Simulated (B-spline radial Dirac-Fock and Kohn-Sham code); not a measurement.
**What relativity does to the binding energies of Ac⁶⁺**

System: the Ac⁶⁺ ion in the configuration [Xe] 4f14 5d10 6s2 6p3.

Both columns are ΔSCF binding energies of the configuration average from a radial finite-basis atomic code: non-relativistic Hartree-Fock with a point nucleus, and Dirac-Fock with a finite nucleus and the Coulomb interaction alone, averaged over the two j levels with weights 2j+1.

```
shell  Hartree-Fock (eV)  Dirac-Fock (eV)  shift (eV)  shift (%)
   1s            94393.6         107482.7   +13089.10     +13.87
   2s            16431.2          20016.4    +3585.15     +21.82
   2p            15853.5          17080.1    +1226.54      +7.74
   3s             4188.5           5102.9     +914.35     +21.83
   3p             3908.8           4256.6     +347.76      +8.90
   3d             3392.0           3361.7      -30.32      -0.89
   4s             1113.0           1355.0     +241.94     +21.74
   4p              984.6           1070.6      +85.95      +8.73
   4d              747.6            734.5      -13.06      -1.75
   4f              419.3            385.7      -33.66      -8.03
   5s              299.1            352.8      +53.77     +17.98
   5d              159.3            152.9       -6.46      -4.05
   6s              94.24            105.8      +11.54     +12.24
   6p              79.45            82.03       +2.57      +3.24
```

Relativity binds 1s, 2s, 2p, 3s, 3p, 4s, 4p, 5s, 6s, 6p more strongly, among those listed most of all 3s in relative terms, and 3d, 4d, 4f, 5d more weakly, because the contracted s and p shells screen the nucleus better.

Values without a named source are computed, but for edge energies of neutral atoms, which are taken from tables.
